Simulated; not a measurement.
# Nudged elastic band run: AlClFH$_{4}$N

input.yaml

```yaml
crystal:
  periodic: [false, false, false]
  atoms:
    - { symbol: Al, position_ang: [-0.069134, 0.027855, 0.014166] }
    - { symbol: H, position_ang: [-0.019094, -0.558821, 1.502638] }
    - { symbol: Cl, position_ang: [1.74288, 0.154782, -1.082852] }
    - { symbol: "N", position_ang: [-1.576096, -0.026123, -0.917885] }
    - { symbol: H, position_ang: [-2.469203, -0.313465, -0.544806] }
    - { symbol: H, position_ang: [-1.64099, 0.148019, -1.910492] }
    - { symbol: F, position_ang: [0.034542, 1.884874, 0.914614] }
    - { symbol: H, position_ang: [0.159196, 1.581078, 1.801616] }
basis:
  gaussian: { orbitals: "6-31G*" }
hamiltonian:
  xc: pbe0
  dispersion: d4
neb:
  order_check: false
  images: 5
  f_tol: 0.05
  max_iterations: 60
  final_atoms:
    - { symbol: Al, position_ang: [-0.03191036, 0.73852282, -0.46372044] }
    - { symbol: H, position_ang: [0.03115483, -0.12714051, 2.0348955] }
    - { symbol: Cl, position_ang: [1.73614374, -0.32709839, -0.80843191] }
    - { symbol: "N", position_ang: [-1.57088204, 0.0601887, -0.97328298] }
    - { symbol: H, position_ang: [-1.6698763, -0.83725482, -1.42536181] }
    - { symbol: H, position_ang: [-2.46346982, 0.52269476, -0.87705591] }
    - { symbol: F, position_ang: [0.04769616, 2.25313954, 0.18796252] }
    - { symbol: H, position_ang: [0.08324478, 0.61514691, 2.10199404] }
  initial_path:
    images:
      - { positions_ang: [[-0.069134, 0.027855, 0.014166], [-0.019094, -0.558821, 1.502638], [1.74288, 0.154782, -1.082852], [-1.576096, -0.026123, -0.917885], [-2.469203, -0.313465, -0.544806], [-1.64099, 0.148019, -1.910492], [0.034542, 1.884874, 0.914614], [0.159196, 1.581078, 1.801616]] }
      - { positions_ang: [[-0.04582308, 0.01914399, 0.01196043], [-0.01245622, -0.3586471, 1.64080228], [1.80591402, 0.09740273, -1.09100681], [-1.60469984, -0.02476209, -0.92930523], [-2.42246971, -0.48820044, -0.64201765], [-1.73159847, 0.35883664, -1.806222], [0.05164207, 1.89026109, 0.80821671], [0.12159224, 1.40416417, 1.78457127]] }
      - { positions_ang: [[-0.02251216, 0.01043298, 0.00975486], [-0.00581845, -0.1584732, 1.77896656], [1.86894803, 0.04002346, -1.09916162], [-1.63330369, -0.02340118, -0.94072545], [-2.37573642, -0.66293587, -0.7392293], [-1.82220693, 0.56965429, -1.701952], [0.06874215, 1.89564818, 0.70181942], [0.08398848, 1.22725035, 1.76752654]] }
      - { positions_ang: [[0.00079876, 0.00172197, 0.00754929], [0.00081933, 0.0417007, 1.91713084], [1.93198205, -0.01735582, -1.10731644], [-1.66190753, -0.02204027, -0.95214568], [-2.32900314, -0.83767131, -0.83644095], [-1.9128154, 0.78047193, -1.597682], [0.08584222, 1.90103527, 0.59542213], [0.04638471, 1.05033652, 1.75048181]] }
      - { positions_ang: [[-0.01010428, 0.24732225, -0.14954062], [0.01093116, -0.0145797, 1.95638573], [1.86670261, -0.12060334, -1.00768826], [-1.6315657, 0.00536939, -0.95919145], [-2.10929419, -0.83753248, -1.0327479], [-2.09636687, 0.6945462, -1.35747331], [0.07312687, 2.01840336, 0.45960226], [0.0586714, 0.90527332, 1.86765255]] }
      - { positions_ang: [[-0.02100732, 0.49292254, -0.30663053], [0.021043, -0.07086011, 1.99564062], [1.80142318, -0.22385086, -0.90806008], [-1.60122387, 0.03277904, -0.96623721], [-1.88958525, -0.83739365, -1.22905486], [-2.27991835, 0.60862048, -1.11726461], [0.06041151, 2.13577145, 0.32378239], [0.07095809, 0.76021011, 1.98482329]] }
      - { positions_ang: [[-0.03191036, 0.73852282, -0.46372044], [0.03115483, -0.12714051, 2.0348955], [1.73614374, -0.32709839, -0.80843191], [-1.57088204, 0.0601887, -0.97328298], [-1.6698763, -0.83725482, -1.42536181], [-2.46346982, 0.52269476, -0.87705591], [0.04769616, 2.25313954, 0.18796252], [0.08324478, 0.61514691, 2.10199404]] }
```

Launched with:

```bash
$ dft run input.yaml --threads 1 --pin off --max-ram 2048MiB --backend cpu --events-out ev --progress --plain --runs-dir out
```

Output, in part (warnings, iteration lines, the closing report on the highest movable image, with atoms numbered from 0):

```
NEB end point (image 0): max|allowed force component| = 1.852e-2 eV/Å (the criterion of neb.relax_end_points is 1.000e-2)
NEB end point (image 6): max|allowed force component| = 1.627e-2 eV/Å (the criterion of neb.relax_end_points is 1.000e-2)
NEB iter   1: max|band force component| = 6.043e0 eV/Å  barrier→ = 1.5381 eV  barrier← = 2.8758 eV  Δτ_max = 0.2000 Å  (180 SCF iters)
NEB iter   2: max|band force component| = 2.558e0 eV/Å  barrier→ = 0.3521 eV  barrier← = 1.6898 eV  Δτ_max = 0.2000 Å  (141 SCF iters)
NEB iter   3: max|band force component| = 1.952e0 eV/Å  barrier→ = 0.3415 eV  barrier← = 1.6792 eV  Δτ_max = 0.1540 Å  (139 SCF iters)
NEB iter   4: max|band force component| = 1.211e0 eV/Å  barrier→ = 0.1893 eV  barrier← = 1.5270 eV  Δτ_max = 0.1546 Å  (139 SCF iters)
NEB iter   5: max|band force component| = 6.237e-1 eV/Å  barrier→ = 0.1735 eV  barrier← = 1.5112 eV  Δτ_max = 0.1018 Å  (139 SCF iters)
NEB iter   6: max|band force component| = 8.831e-1 eV/Å  barrier→ = 0.0820 eV  barrier← = 1.4196 eV  Δτ_max = 0.0510 Å  (142 SCF iters)
NEB iter   7: max|band force component| = 6.183e-1 eV/Å  barrier→ = 0.0815 eV  barrier← = 1.4192 eV  Δτ_max = 0.0511 Å  (144 SCF iters)
NEB iter   8: max|band force component| = 3.000e-1 eV/Å  barrier→ = 0.0804 eV  barrier← = 1.4181 eV  CI = image 1  Δτ_max = 0.1019 Å  (145 SCF iters)
NEB iter   9: max|band force component| = 2.703e-1 eV/Å  barrier→ = 0.1031 eV  barrier← = 1.4408 eV  CI = image 1  Δτ_max = 0.0511 Å  (140 SCF iters)
NEB iter  10: max|band force component| = 3.149e-1 eV/Å  barrier→ = 0.1028 eV  barrier← = 1.4405 eV  CI = image 1  Δτ_max = 0.0256 Å  (141 SCF iters)
NEB iter  11: max|band force component| = 2.631e-1 eV/Å  barrier→ = 0.1015 eV  barrier← = 1.4392 eV  CI = image 1  Δτ_max = 0.0509 Å  (144 SCF iters)
NEB iter  12: max|band force component| = 2.658e-1 eV/Å  barrier→ = 0.0991 eV  barrier← = 1.4368 eV  CI = image 1  Δτ_max = 0.0510 Å  (138 SCF iters)
NEB iter  13: max|band force component| = 2.571e-1 eV/Å  barrier→ = 0.0980 eV  barrier← = 1.4356 eV  CI = image 1  Δτ_max = 0.0514 Å  (139 SCF iters)
NEB iter  14: max|band force component| = 2.643e-1 eV/Å  barrier→ = 0.0976 eV  barrier← = 1.4353 eV  CI = image 1  Δτ_max = 0.0510 Å  (139 SCF iters)
NEB iter  15: max|band force component| = 2.674e-1 eV/Å  barrier→ = 0.1028 eV  barrier← = 1.4404 eV  CI = image 1  Δτ_max = 0.0510 Å  (134 SCF iters)
NEB iter  16: max|band force component| = 2.390e-1 eV/Å  barrier→ = 0.1036 eV  barrier← = 1.4412 eV  CI = image 1  Δτ_max = 0.1024 Å  (134 SCF iters)
NEB iter  17: max|band force component| = 2.066e-1 eV/Å  barrier→ = 0.1045 eV  barrier← = 1.4421 eV  CI = image 1  Δτ_max = 0.1014 Å  (139 SCF iters)
NEB iter  18: max|band force component| = 3.477e-1 eV/Å  barrier→ = 0.1036 eV  barrier← = 1.4413 eV  CI = image 1  Δτ_max = 0.0510 Å  (130 SCF iters)
NEB iter  19: max|band force component| = 1.726e-1 eV/Å  barrier→ = 0.1023 eV  barrier← = 1.4399 eV  CI = image 1  Δτ_max = 0.1016 Å  (132 SCF iters)
NEB iter  20: max|band force component| = 1.996e-1 eV/Å  barrier→ = 0.1019 eV  barrier← = 1.4396 eV  CI = image 1  Δτ_max = 0.0509 Å  (140 SCF iters)
NEB iter  21: max|band force component| = 1.672e-1 eV/Å  barrier→ = 0.1015 eV  barrier← = 1.4392 eV  CI = image 1  Δτ_max = 0.0510 Å  (130 SCF iters)
NEB iter  22: max|band force component| = 9.908e-2 eV/Å  barrier→ = 0.1014 eV  barrier← = 1.4391 eV  CI = image 1  Δτ_max = 0.0510 Å  (131 SCF iters)
NEB iter  23: max|band force component| = 1.033e-1 eV/Å  barrier→ = 0.1014 eV  barrier← = 1.4391 eV  CI = image 1  Δτ_max = 0.0255 Å  (130 SCF iters)
NEB iter  24: max|band force component| = 7.981e-2 eV/Å  barrier→ = 0.1014 eV  barrier← = 1.4390 eV  CI = image 1  Δτ_max = 0.0255 Å  (109 SCF iters)
NEB iter  25: max|band force component| = 4.808e-2 eV/Å  barrier→ = 0.1013 eV  barrier← = 1.4390 eV  CI = image 1  Δτ_max = 0.0000 Å  (240 SCF iters)
Total energy: -23381.82603030 eV, -859.2662578427 hartree
Atom 0 at    -0.040307     0.270743    -0.057571 Å, force     0.001709    -0.000268    -0.001097 eV/Å
Atom 1 at     0.041379    -0.232061     1.555262 Å, force    -0.000760     0.000366    -0.001245 eV/Å
Atom 2 at     1.779640     0.152533    -1.105410 Å, force    -0.000201     0.000566    -0.000360 eV/Å
Atom 3 at    -1.563824     0.012387    -0.909419 Å, force    -0.017053    -0.003082     0.004022 eV/Å
Atom 4 at    -2.470437    -0.065755    -0.471376 Å, force     0.003789    -0.000116    -0.001394 eV/Å
Atom 5 at    -1.636428    -0.112030    -1.909051 Å, force     0.009986     0.001695     0.000026 eV/Å
Atom 6 at     0.002811     1.857748     1.015875 Å, force     0.002162    -0.000278     0.001221 eV/Å
Atom 7 at     0.049267     1.014635     1.658689 Å, force     0.000367     0.001117    -0.001174 eV/Å
Dipole moment:    -0.537069     0.000834     0.231061 e Å
```

The run converged. The profile has 2 maxima (images 1, 4) with wells between them (image 2): this band takes more than one step, which may be the mechanism or a detour left from its start path. Neighbouring images differ by up to 1.3 eV, so the band resolves the path poorly. A vibrational analysis at the climbing image gives one clearly imaginary mode, 563i cm⁻¹: a first-order saddle point. The orbitals stay closed-shell, which can raise the energy where a bond breaks towards radicals; this wasn't checked here.

Final band (atoms are numbered from 1 in the order of the input):

```
image  path coordinate (Å)  energy (eV)  Al1–H2 (Å)  F7–H8 (Å)  H2–H8 (Å)
    0                 0.00        0.000        1.60       0.95       2.17
    1                 0.82        0.101        1.69       1.06       1.25
    2                 1.74       -1.190        2.18       1.96       0.76
    3                 2.65       -1.113        2.29       2.50       0.75
    4                 3.56       -1.092        2.29       2.77       0.75
    5                 4.47       -1.263        2.45       2.91       0.75
    6                 5.39       -1.338        2.65       2.52       0.75
```

Time of the run: 5.9 min on 1 thread of Arm Neoverse V2, with other jobs on the host, peak memory 0.16 GiB.
